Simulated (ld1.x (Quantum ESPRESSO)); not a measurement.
## Cutoff test, zirconium (Zr), TM

```json
{
 "Element": "Zr (Z = 40)",
 "Generator": "ld1.x (Quantum ESPRESSO) 7.5",
 "Type": "norm-conserving Troullier–Martins (Kleinman–Bylander form)",
 "Functional": "PBE",
 "Relativity": "fully relativistic",
 "Frozen core": "[Ar] 3d10 4s2",
 "Valence charge": "10",
 "Reference configuration": "4p6 4d2 5s2 5p0",
 "Partial waves": "5s (bound): rc 3.20 bohr; 4p (bound): rc 2.15 bohr; 4d (bound): rc 2.90 bohr",
 "Local potential": "the d channel",
 "Core correction": "Bessel-smoothed model core inside 1.05 bohr"
}
```

Open shells are filled in proportion to 2j + 1 (rel_dist='average').

The pseudo-atom Hamiltonian at the reference potential is diagonalised in spherical Bessel functions j_l(qr) that vanish at 20 bohr, with q² up to the cutoff. All-electron valence levels (Ry): 5s -0.3262, 4p1/2 -2.4738, 5p1/2 -0.1129, 4p3/2 -2.3435, 5p3/2 -0.1057, 4d3/2 -0.2703, 4d5/2 -0.2608.

**Question.** How do the lowest levels (Ry) of each channel move with the cutoff, and are there ghosts?

**Answer.**

```csv
cutoff (Ry),s #1,s #2,s #3,p1/2 #1,p1/2 #2,p1/2 #3,p3/2 #1,p3/2 #2,p3/2 #3,d3/2 #1,d5/2 #1,f #1,Σ f·Δε (mRy)
8,-1.9565,-0.3250,0.0009,-2.1283,-0.0819,0.0515,-2.0532,-0.0791,0.0524,-0.0978,-0.0978,0.1010,2188.3
12,-2.5064,-0.3261,0.0009,-2.3910,-0.1000,0.0463,-2.2809,-0.0951,0.0475,-0.2036,-0.2036,0.1010,538.0
18,-2.6218,-0.3262,0.0009,-2.4685,-0.1098,0.0437,-2.3403,-0.1031,0.0453,-0.2586,-0.2586,0.1010,35.3
25,-2.6239,-0.3262,0.0008,-2.4735,-0.1113,0.0433,-2.3431,-0.1042,0.0450,-0.2643,-0.2643,0.1010,2.8
35,-2.6246,-0.3262,0.0008,-2.4737,-0.1114,0.0433,-2.3434,-0.1042,0.0450,-0.2645,-0.2645,0.1010,0.9
45,-2.6248,-0.3262,0.0008,-2.4738,-0.1114,0.0433,-2.3435,-0.1042,0.0450,-0.2645,-0.2645,0.1010,0.1
400,-2.6248,-0.3262,0.0008,-2.4738,-0.1114,0.0433,-2.3435,-0.1042,0.0450,-0.2645,-0.2645,0.1010,0.0
```

Result: ghost state, extra bound levels that the all-electron valence spectrum of the same l lacks: s at -35.7 eV (a true bound ghost makes a file unfit for plane-wave use); 10 mRy is reached at 21 Ry and 1 mRy at 35 Ry.

The run behind this took 1.9 s (wall time) on one thread (processor not recorded).
